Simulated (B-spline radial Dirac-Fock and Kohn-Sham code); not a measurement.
Form factor and incoherent scattering function of Db⁸⁸⁺

System: the Db⁸⁸⁺ ion, configuration [Ne] 3s2 3p5 (predicted ground configuration).

Input of the calculation (task.json; shells as n, l, electrons):

```json
{"items": [{
  "Z": 105,
  "q": 88,
  "cfg": [[1, 0, 2], [2, 0, 2], [2, 1, 6], [3, 0, 2], [3, 1, 5]],
  "A": 268,
  "rrms": 5.9599,
  "do": ["scatter"],
  "s": [0.0, 0.05, 0.1, 0.15, 0.2, 0.25, 0.3, 0.35, 0.4, 0.45, 0.5, 0.6, 0.7, 0.8, 0.9, 1.0, 1.1, 1.2, 1.4, 1.6, 1.8, 2.0, 2.5, 3.0, 3.5, 4.0, 5.0, 6.0],
  "pz": [0, 0.1, 0.2, 0.3, 0.4, 0.5, 0.6, 0.8, 1.0, 1.2, 1.4, 1.6, 1.8, 2.0, 2.5, 3.0, 4.0, 5.0, 7.0, 10.0, 15.0, 20.0, 30.0, 40.0, 60.0, 100.0],
  "hv_scatter": [10000, 17479.3, 20000, 50000, 100000, 200000, 500000, 1000000]
}]}
```

Launch: `python xray_run.py task.json out`

Model: configuration-average Dirac-Fock orbitals. Program: a B-spline atomic structure program. f₀ is the Fourier transform of the spherical electron density, S the Waller-Hartree incoherent function, and s = sin θ/λ.

| s (Å⁻¹) | f₀ | S |
| --- | --- | --- |
| 0 | 17.000 | 0.000 |
| 0.05 | 16.998 | 0.003 |
| 0.1 | 16.990 | 0.011 |
| 0.15 | 16.979 | 0.025 |
| 0.2 | 16.962 | 0.045 |
| 0.25 | 16.940 | 0.070 |
| 0.3 | 16.914 | 0.101 |
| 0.35 | 16.884 | 0.137 |
| 0.4 | 16.848 | 0.178 |
| 0.45 | 16.808 | 0.225 |
| 0.5 | 16.764 | 0.277 |
| 0.6 | 16.662 | 0.395 |
| 0.7 | 16.543 | 0.532 |
| 0.8 | 16.407 | 0.687 |
| 0.9 | 16.255 | 0.858 |
| 1 | 16.089 | 1.044 |
| 1.1 | 15.908 | 1.243 |
| 1.2 | 15.714 | 1.454 |
| 1.4 | 15.291 | 1.906 |
| 1.6 | 14.827 | 2.386 |
| 1.8 | 14.332 | 2.883 |
| 2 | 13.814 | 3.387 |
| 2.5 | 12.474 | 4.627 |
| 3 | 11.162 | 5.773 |
| 3.5 | 9.964 | 6.791 |
| 4 | 8.928 | 7.679 |
| 5 | 7.370 | 9.111 |
| 6 | 6.353 | 10.197 |

f₀ starts at the number of electrons, 17, and has fallen to half at s ≈ 4.27 Å⁻¹. The sum of ⟨r²⟩ over the electrons is 0.1296 bohr².
